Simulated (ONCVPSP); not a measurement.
**LDA (Perdew-Wang 92) ONCV dataset for indium (In), non-relativistic all-electron reference.**

The input file (ONCVPSP 4.0.1):

```
# ATOM AND REFERENCE CONFIGURATION
# atsym  z   nc   nv     iexc    psfile
  In 49.00    9    2  -001012      upf
#
#   n    l    f
    1    0    2.00
    2    0    2.00
    2    1    6.00
    3    0    2.00
    3    1    6.00
    3    2   10.00
    4    0    2.00
    4    1    6.00
    4    2   10.00
    5    0    2.00
    5    1    1.00
#
# PSEUDOPOTENTIAL AND OPTIMIZATION
# lmax
    1
#
#   l,   rc,      ep,       ncon, nbas, qcut
    0    2.30    0.00    3    7    3.50
    1    2.85    0.00    3    6    3.20
#
# LOCAL POTENTIAL
# lloc, lpopt,  rc(5),   dvloc0
    4    5    1.50    0.00
#
# VANDERBILT-KLEINMAN-BYLANDER PROJECTORs
# l, nproj, debl
    0    3    2.50
    1    2    2.30
#
# MODEL CORE CHARGE
# icmod, fcfact, rcfact
    2    0.45    0.65
#
# LOG DERIVATIVE ANALYSIS
# epsh1, epsh2, depsh
   -2.00    5.00    0.02
#
# OUTPUT GRID
# rlmax, drl
    6.00    0.01
#
# TEST CONFIGURATIONS
# ncnf
    4
# nvcnf
#   n    l    f
    2
    5    0    2.00
    5    1    0.00
#
    2
    5    0    1.00
    5    1    0.00
#
    2
    5    0    2.00
    5    1    0.50
#
    2
    5    0    1.00
    5    1    1.00
#
```

Command:

```bash
oncvpspnr.x < In.dat > In.out
```

The program printed (shortened: citation, most of the input echo, consistency checks and plot data are left out):

```
ONCVPSP  (Optimized Norm-Conservinng Vanderbilt PSeudopotential)
scalar-relativistic version 4.0.1

#   n    l    f        energy (Ha)
    1    0    2.00    -9.8364638E+02
    2    0    2.00    -1.4407820E+02
    2    1    6.00    -1.3462883E+02
    3    0    2.00    -2.7220435E+01
    3    1    6.00    -2.3345640E+01
    3    2   10.00    -1.6139692E+01
    4    0    2.00    -4.0624272E+00
    4    1    6.00    -2.7956256E+00
    4    2   10.00    -7.3029250E-01
    5    0    2.00    -2.9048858E-01
    5    1    1.00    -1.0182435E-01

Reference configufation results
  iterations    23
  all-electron total energy (Ha)   -5.73728617D+03

Begin loop to  construct optimized pseudo wave functions
and semi-local pseudopoentials for all angular momenta

   Wellstate for l =  0  n =  7
     eigenvalue =   2.2095
     asymptotic potential =   2.7095
     half-point radius =  4.0366

   Wellstate for l =  0  n =  8
     eigenvalue =   4.7095
     asymptotic potential =   5.2095
     half-point radius =  3.7883

Calculating optimized projector #   1

 for l=   0

    Fraction of norm inside rc  0.386219
    Optimizing pswf for qcut=   3.50 a_B^-1,  ecut=   6.14 Ha
    Residual kinetic energy error=  9.62D-05 Ha
 ERROR pspot:  first pseudo wave function has node,          program will stop
 ERROR pspot: try changing psp parameters for this l
```

oncvpspnr.x prints “scalar-relativistic version” in its banner although the run is non-relativistic.

The run stopped because the optimised pseudo-wave of the first projector has a node, so the radial equation cannot be inverted for a potential.

The run took about 0.54 s on one core of a shared server CPU.
